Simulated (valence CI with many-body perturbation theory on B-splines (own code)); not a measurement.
Hyperfine factors and g values of Cf⁴⁸⁺

Calculated by configuration interaction combined with many-body perturbation theory (CI+MBPT): four valence electrons over a frozen Dirac-Fock core [Kr] 4d10, a basis of 7 s, 7 p, 7 d, 7 f, 4 g, 2 h functions for each j, with the one-electron correlation potential Σ1 (screened to all orders), the two-electron term Σ2, the three-electron term Σ3, Breit, model QED; selected single and double excitations, second order for the rest, scaled by the run's own slope (own B-spline code, finite nucleus).

No measured spectrum was set against this ion. As an estimate, large intervals hold to a few tenths of a per cent, small ones and those within an open d or f shell to about a per cent. The list stops below the first excitations out of the core.

A/g_I is the dipole constant over the nuclear g factor μ/I (μ in nuclear magnetons, uniformly magnetised nucleus), B/Q the quadrupole constant per barn. Both hold the static response of the core; the bare values leave it out. Large factors of s and p1/2 electrons are usually good to 5 to 10 %; those of open d and f shells near neutrality can be off by tens of per cent, and small factors of p3/2, d and f electrons come from cancelling terms and can be off by a factor of two or in sign, in half-filled shells by more. B is blank for J = 1/2, where it vanishes, and for nearly pure S terms. Energies count from the lowest level. Levels with J = 0 are left out.

Levels are named by their leading jj configuration (3d3/2^4 stands for four electrons in 3d with j = 3/2), which in mixed levels can hold well under half, so a name can repeat and another be missing. Letters in brackets count levels of one name in rising energy.

```
                    Level  E (cm⁻¹)      g  A/g_I (MHz)  A/g_I bare  B/Q (MHz/b)  B/Q bare
            (4f5/2^4) J=4         0  0.765        17000       16400       -12300    -11300
            (4f5/2^4) J=2     49277  0.856        16100       16000        10900     10000
  (4f5/2^3 4f7/2) J=5 [a]    134640  0.938        12900       12900        -8710     -8020
  (4f5/2^3 4f7/2) J=4 [a]    164320  0.952        13400       13600       -12100    -11000
  (4f5/2^3 4f7/2) J=1 [a]    174820  0.250        31600       29600         2530      2280
  (4f5/2^3 4f7/2) J=6 [a]    177010  0.969        12600       12800         -766      -779
      (4f5/2^3 4f7/2) J=7    186090  0.986        12400       12700         8230      7350
  (4f5/2^3 4f7/2) J=3 [a]    188500  0.959        13300       13500       -10700     -9720
  (4f5/2^3 4f7/2) J=2 [a]    191770  0.769        17600       17100        -5560     -4990
      (4f5/2^3 4f7/2) J=8    191970  0.999        12200       12600        17400     15600
  (4f5/2^3 4f7/2) J=3 [b]    197920  1.058        10100       10500        12800     11700
  (4f5/2^3 4f7/2) J=2 [b]    208400  1.320         4520        5950        -4800     -4560
  (4f5/2^3 4f7/2) J=5 [b]    227410  1.055        10600       11100         1890      1450
  (4f5/2^3 4f7/2) J=4 [b]    256060  1.122         8960        9680        18100     16300
  (4f5/2^3 4f7/2) J=1 [b]    277870  1.492        -2410        -742         4750      4280
  (4f5/2^3 4f7/2) J=4 [c]    293930  1.100         9570       10200         1940      1640
(4f5/2^2 4f7/2^2) J=6 [a]    296630  1.017        10900       11200         1090       913
  (4f5/2^3 4f7/2) J=6 [b]    303730  1.044        10900       11400        12000     10700
  (4f5/2^3 4f7/2) J=5 [c]    317730  1.137         9270       10100        25300     23000
(4f5/2^2 4f7/2^2) J=7 [a]    320530  1.045        10500       10900         1730      1460
  (4f5/2^3 4f7/2) J=2 [c]    320930  1.285         3960        5110        11600     10600
  (4f5/2^3 4f7/2) J=3 [c]    322230  1.162         7710        8540         1690      1420
(4f5/2^2 4f7/2^2) J=8 [a]    332060  1.061        10400       10900         8990      7940
(4f5/2^2 4f7/2^2) J=4 [a]    338670  0.997        12200       12500       -11700    -10500
(4f5/2^2 4f7/2^2) J=5 [a]    343480  1.065         9520        9930        -2780     -2660
(4f5/2^2 4f7/2^2) J=2 [a]    346520  0.976        12200       12400         2360      2060
(4f5/2^2 4f7/2^2) J=3 [a]    349280  0.955        12700       12800        -9090     -8250
(4f5/2^2 4f7/2^2) J=1 [a]    358480  1.011        12000       12400        -1510     -1410
(4f5/2^2 4f7/2^2) J=2 [b]    363280  1.292         3710        4860          722       652
    (4f5/2^2 4f7/2^2) J=9    364800  1.032        11000       11300        26400     23900
(4f5/2^2 4f7/2^2) J=8 [b]    368160  1.008        11500       11800        13900     12700
(4f5/2^2 4f7/2^2) J=4 [b]    371670  1.193         6220        7050         2070      1670
(4f5/2^2 4f7/2^2) J=5 [b]    378300  1.040        11300       11700        -4140     -3750
(4f5/2^2 4f7/2^2) J=2 [c]    381010  0.731        19500       19000         1230      1260
(4f5/2^2 4f7/2^2) J=6 [b]    381110  1.033        10900       11300          400       327
(4f5/2^2 4f7/2^2) J=7 [b]    391630  1.041        11100       11500         8020      7260
(4f5/2^2 4f7/2^2) J=3 [b]    392380  1.122         7900        8490         8360      7610
(4f5/2^2 4f7/2^2) J=4 [c]    394270  1.037         9480        9710        14200     13000
```

Timing: the run behind this needed 2.8 min of wall time on one thread of Intel Xeon at 2.3 GHz. The host was shared with other jobs.
